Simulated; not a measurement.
Isoelectronic series with 13 electrons, each ion in its NIST ground configuration. All-electron calculation, scalar-relativistic Kohn-Sham, PBE, spin-polarised, spherical densities, finite nucleus; open shells are filled with parallel spins first (spin-orbit coupling, left out, can overturn this in heavy ions); Fermi nuclear charge, rms radius of each element as measured or else 0.836 A^(1/3) + 0.57 fm. Program: a radial shooting solver on a logarithmic mesh with Libxc functionals. Total energies (hartree) and mean radii <r> (bohr):

Al: configuration [Ne] 3s2 3p1; E (hartree) -242.69163; 3p up 3.402; 3s down 2.535; 3s up 2.549; 2p down 0.6035
Ar5+: configuration [Ne] 3s2 3p1; E (hartree) -521.21550; 3p up 1.280; 3s down 1.220; 3s up 1.218; 2p down 0.3738
V10+: configuration [Ne] 3s2 3p1; E (hartree) -910.47299; 3p up 0.8292; 3s down 0.8252; 3s up 0.8238; 2p down 0.2710
Ni15+: configuration [Ne] 3s2 3p1; E (hartree) -1411.72907; 3p up 0.6169; 3s down 0.6256; 3s up 0.6246; 2p down 0.2124
As20+: configuration [Ne] 3s2 3p1; E (hartree) -2026.85316; 3p up 0.4917; 3s down 0.5036; 3s up 0.5029; 2p down 0.1744
Sr25+: configuration [Ne] 3s2 3p1; E (hartree) -2758.22611; 3p up 0.4086; 3s down 0.4208; 3s up 0.4203; 2p down 0.1478
Tc30+: configuration [Ne] 3s2 3p1; E (hartree) -3608.75845; 3p up 0.3493; 3s down 0.3608; 3s up 0.3604; 2p down 0.1280
Cd35+: configuration [Ne] 3s2 3p1; E (hartree) -4581.94880; 3p up 0.3047; 3s down 0.3151; 3s up 0.3148; 2p down 0.1128
I40+: configuration [Ne] 3s2 3p1; E (hartree) -5681.96152; 3p up 0.2700; 3s down 0.2790; 3s up 0.2788; 2p down 0.1006
Ce45+: configuration [Ne] 3s2 3p1; E (hartree) -6913.7173; 3p up 0.2421; 3s down 0.2498; 3s up 0.2496; 2p down 0.09069
Eu50+: configuration [Ne] 3s2 3p1; E (hartree) -8282.9931; 3p up 0.2191; 3s down 0.2256; 3s up 0.2254; 2p down 0.08242
Er55+: configuration [Ne] 3s2 3p1; E (hartree) -9796.6744; 3p up 0.1999; 3s down 0.2051; 3s up 0.2050; 2p down 0.07543
Ta60+: configuration [Ne] 3s2 3p1; E (hartree) -11462.8792; 3p up 0.1836; 3s down 0.1874; 3s up 0.1874; 2p down 0.06942
Pt65+: configuration [Ne] 3s2 3p1; E (hartree) -13291.2717; 3p up 0.1695; 3s down 0.1721; 3s up 0.1720; 2p down 0.06419
Bi70+: configuration [Ne] 3s2 3p1; E (hartree) -15293.3741; 3p up 0.1572; 3s down 0.1586; 3s up 0.1585; 2p down 0.05961
Ra75+: configuration [Ne] 3s2 3p1; E (hartree) -17482.8295; 3p up 0.1464; 3s down 0.1465; 3s up 0.1464; 2p down 0.05554
Np80+: configuration [Ne] 3s2 3p1; E (hartree) -19877.4222; 3p up 0.1368; 3s down 0.1356; 3s up 0.1356; 2p down 0.05191
Cf85+: configuration [Ne] 3s2 3p1; E (hartree) -22497.3313; 3p up 0.1282; 3s down 0.1257; 3s up 0.1256; 2p down 0.04864
Lr90+: configuration [Ne] 3s2 3p1; E (hartree) -25368.8204; 3p up 0.1204; 3s down 0.1165; 3s up 0.1165; 2p down 0.04568
Hs95+: configuration [Ne] 3s2 3p1; E (hartree) -28526.4276; 3p up 0.1134; 3s down 0.1081; 3s up 0.1081; 2p down 0.04298

Timing: 20 timed runs behind this took 0.11 to 0.13 s of wall time each (median 0.12 s), on one thread (processor not recorded).
